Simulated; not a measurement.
Exchange energies: the exact (Fock) value of the Kohn-Sham orbitals and density-functional approximations, in hartree. Species: Zn2+ [Ar] 3d10; Re [Xe] 4f14 5d5 6s2; As [Ar] 3d10 4s2 4p3; Tl+ [Hg]; Se4+ [Ar] 3d10 4s2. All-electron calculation, non-relativistic Kohn-Sham, exchange-only LDA, spin-polarised, spherical densities, point nucleus. Program: a radial shooting solver on a logarithmic mesh with Libxc functionals. Every spin shell is full or empty, so the densities are truly spherical. Functionals are evaluated on that one density, not self-consistently.

| functional | Zn2+ | Re | As | Tl+ | Se4+ |
|---|---|---|---|---|---|
| exact | -69.0283 | -309.740 | -81.2572 | -351.691 | -83.9717 |
| LDA | -65.067 | -297.95 | -76.713 | -338.47 | -79.266 |
| PW91 | -69.221 | -310.25 | -81.391 | -351.91 | -84.087 |
| PW86 | -69.311 | -308.99 | -81.448 | -350.36 | -84.138 |
| AM05 | -65.446 | -298.60 | -77.102 | -339.15 | -79.681 |
| B86b | -69.271 | -310.13 | -81.435 | -351.75 | -84.135 |
| G96 | -69.424 | -311.52 | -81.626 | -353.38 | -84.341 |
| EV93 | -69.358 | -308.57 | -81.430 | -349.93 | -84.158 |
| MS2 | -68.930 | -308.01 | -81.023 | -349.39 | -83.699 |

Time and hardware: 5 timed runs behind this took 0.12 to 0.23 s of wall time each (median 0.16 s), on one thread (processor not recorded).
